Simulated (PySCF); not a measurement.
Isomers of C2H4BNO2. Method used: PBE0-D3(BJ)/def2-SVP geometry optimisation, gas phase in PySCF. Energies are electronic, without zero-point or thermal terms, for one conformer each. No frequencies were run at this level. Point groups hold within 0.08 Å.

**Question.** Order them by energy at this level, lowest first, and give relative energies in kcal/mol.
A. `[OH:1][B:2]([OH:3])[C@H:4]1[CH:5]=[N:6]1` with H–O1–B2–O3 0°, O1–B2–O3–H 3°, O1–B2–C4–C5 157°
B. `NB1OC=CO1`
C. `[CH3:1][O:2][B:3]([OH:4])[C:5]#[N:6]` with C1–O2–B3–O4 0°, O2–B3–O4–H 180°

**Answer.** B (0.0), C (19.4), A (53.2).

As drawn, the lowest has an N–H bond and a B–N bond, which the highest lacks; the highest has a three-membered ring and an O–H bond, which the lowest lacks.

| SMILES | E (Eh) | E rel (kcal/mol) | dipole (D) | point group | A, B, C (MHz) |
| --- | --- | --- | --- | --- | --- |
| NB1OC=CO1 | -308.21279 | 0.0 | 0.65 | C2v | 8763, 3690, 2597 |
| COB(O)C#N | -308.18180 | 19.4 | 3.86 | near Cs | 8143, 2228, 1769 |
| OB(O)[C@H]1C=N1 | -308.12801 | 53.2 | 3.44 | C1 | 7815, 2632, 2177 |

Run times: 3 timed runs behind this (PBE0-D3(BJ)/def2-SVP geometry optimisation; inputs of 10 atoms) needed 13 to 35 s of wall time each, on one thread of Arm Neoverse V2 or Intel Xeon Platinum 8175M (where recorded). Some hosts were shared with other jobs, which can slow a run.
